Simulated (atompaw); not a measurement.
Cutoff test, Dy, PAW (atompaw)

dysprosium (Dy), PAW, made with atompaw 4.2.0.5 (PBE, scalar-relativistic). Core [Kr] 4d10, reference 4f10 5s2 5p6 5d0 6s2 6p0. Waves: 5s (bound): rc 1.40 bohr; 6s (bound): rc 2.05 bohr; 5p (bound): rc 2.30 bohr; 6p (bound, empty): rc 2.95 bohr; 5d (bound, empty): rc 3.00 bohr; 5d channel at 4.6 Ry: rc 3.00 bohr; 4f (bound): rc 1.10 bohr; 4f channel at 3.7 Ry: rc 1.10 bohr. Local part: bessel scheme, radius 2.80 bohr. Core correction: smooth core density matched at 2.30 bohr. Augmentation charge: besselshape compensation charge, radius 2.70 bohr; PAW radius 3.00 bohr; waves and projectors: custom rrkj gramschmidtortho.

The pseudo-atom Hamiltonian at the reference potential is diagonalised in spherical Bessel functions j_l(qr) that vanish at 20 bohr, with q² up to the cutoff. All-electron valence levels (Ry): 5s -3.5956, 6s -0.2754, 5p -1.8633, 6p -0.0852, 5d -0.0861, 4f -0.2286.

Task: How do the lowest levels (Ry) of each channel move with the cutoff, and are there ghosts?

Result:

| cutoff (Ry) | s #1 | s #2 | p #1 | p #2 | p #3 | d #1 | d #2 | f #1 | f #2 | Σ f·Δε (mRy) |
| --- | --- | --- | --- | --- | --- | --- | --- | --- | --- | --- |
| 8 | -3.5810 | -0.2515 | -1.8326 | -0.0588 | 0.0594 | -0.0809 | 0.0531 | 0.0947 | 0.2061 | 3494.6 |
| 15 | -3.5942 | -0.2709 | -1.8626 | -0.0846 | 0.0481 | -0.0860 | 0.0527 | 0.0947 | 0.2061 | 3249.0 |
| 21 | -3.5945 | -0.2751 | -1.8629 | -0.0849 | 0.0480 | -0.0861 | 0.0527 | 0.0947 | 0.2060 | 3238.6 |
| 35 | -3.5951 | -0.2754 | -1.8632 | -0.0852 | 0.0479 | -0.0861 | 0.0527 | 0.0947 | 0.2056 | 3234.7 |
| 50 | -3.5954 | -0.2754 | -1.8633 | -0.0852 | 0.0479 | -0.0861 | 0.0527 | 0.0945 | 0.2036 | 3232.6 |
| 60 | -3.5955 | -0.2754 | -1.8633 | -0.0852 | 0.0479 | -0.0861 | 0.0527 | 0.0937 | 0.1350 | 3223.7 |
| 90 | -3.5956 | -0.2754 | -1.8633 | -0.0852 | 0.0479 | -0.0861 | 0.0527 | -0.1932 | 0.0948 | 354.7 |
| 120 | -3.5956 | -0.2754 | -1.8633 | -0.0852 | 0.0479 | -0.0861 | 0.0527 | -0.2263 | 0.0948 | 23.9 |
| 180 | -3.5957 | -0.2754 | -1.8633 | -0.0852 | 0.0479 | -0.0861 | 0.0527 | -0.2283 | 0.0948 | 3.4 |
| 230 | -3.5957 | -0.2754 | -1.8633 | -0.0852 | 0.0479 | -0.0861 | 0.0527 | -0.2285 | 0.0948 | 1.7 |
| 350 | -3.5957 | -0.2754 | -1.8633 | -0.0852 | 0.0479 | -0.0861 | 0.0527 | -0.2286 | 0.0948 | 0.1 |
| 400 | -3.5957 | -0.2754 | -1.8633 | -0.0852 | 0.0479 | -0.0861 | 0.0527 | -0.2287 | 0.0948 | 0.0 |

Result: no extra level below or beside the all-electron valence levels (s, p, d, f tested); 10 mRy is reached at 160 Ry and 1 mRy at 260 Ry.

The atompaw run behind this needed 59 s on one thread (processor not recorded).
